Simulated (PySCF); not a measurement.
A PySCF script (with the pyscf-properties extension) for the NMR shieldings of SMILES [CH3][GeH2][Si@@H](F)C(F)(F)F, C₂H₆F₄GeSi, on a GFN2-xTB geometry:

```python
import basis_set_exchange as bse
import numpy as np
from pyscf import gto, dft
from pyscf.prop import nmr

atoms = """
C     2.021991   -0.638533    0.410547
Ge    0.999098    0.373563   -0.929151
Si   -1.019433    1.181603   -0.083604
F    -1.993287    1.716618   -1.243389
C    -1.877193   -0.470185    0.479469
F    -1.258955   -1.523821   -0.121566
F    -1.741545   -0.687442    1.803854
F    -3.180636   -0.587985    0.203818
H     1.445907   -1.484252    0.776706
H     2.945081   -1.019953   -0.018854
H     2.279173   -0.007582    1.258493
H     0.740853   -0.479440   -2.139036
H     1.849289    1.511494   -1.433531
H    -1.211021    2.115444    1.014078
"""
names = dict.fromkeys(["C", "Ge", "Si", "F", "H"], "pcSseg-1")
basis = {el: gto.basis.parse(bse.get_basis(n, elements=[el], fmt="nwchem")) for el, n in names.items()}
mol = gto.M(atom=atoms, basis=basis, charge=0, verbose=0)
mf = dft.RKS(mol, xc="PBE0")
mf.grids.level = 2
mf.grids.alignment = dft.numint.BLKSIZE   # the property module wants whole blocks of grid points
mf.conv_tol = 1e-9
mf.kernel()

calc = nmr.RKS(mf)   # GIAO
C = mf.mo_coeff
Co = C[:, mf.mo_occ > 0]
resp = mf.gen_response(singlet=True, hermi=2)
def vind(x):   # induced exchange potential for any number of trial vectors
    d = np.einsum("pi,xij,qj->xpq", C, 2 * x.reshape(-1, C.shape[1], Co.shape[1]), Co, optimize=True)
    return np.einsum("xpq,pi,qj->xij", resp(d - d.transpose(0, 2, 1)), C, Co, optimize=True).ravel()
mo1, _ = nmr.rhf.solve_mo1(calc, with_cphf=vind)
sigma = calc.kernel(mo1)
for i, s in enumerate(sigma):   # ppm
    print("%2d %-2s %9.2f" % (i, mol.atom_pure_symbol(i), np.trace(s) / 3))
```

**Question.** What are the results?

**Answer.** 
```
 0 C     196.39
 1 Ge   1593.96
 2 Si    324.36
 3 F     397.13
 4 C      49.13
 5 F     238.61
 6 F     250.11
 7 F     247.35
 8 H      31.13
 9 H      31.15
10 H      31.48
11 H      27.76
12 H      28.08
13 H      26.12
```

These numbers come from an equivalent density-fitted implementation of the same equations, which agrees with the script to about 0.01 ppm for H and up to a few tenths of a ppm for heavy atoms, so last digits may differ.

Relativistic effects, spin–orbit coupling among them, are left out; they matter for Ge and for the light atoms bonded to it.

Size and cost of the density-fitted run: 197 basis functions, 51 s wall time on 1 thread of an Arm Neoverse V1, shared host; peak memory 1 GiB.
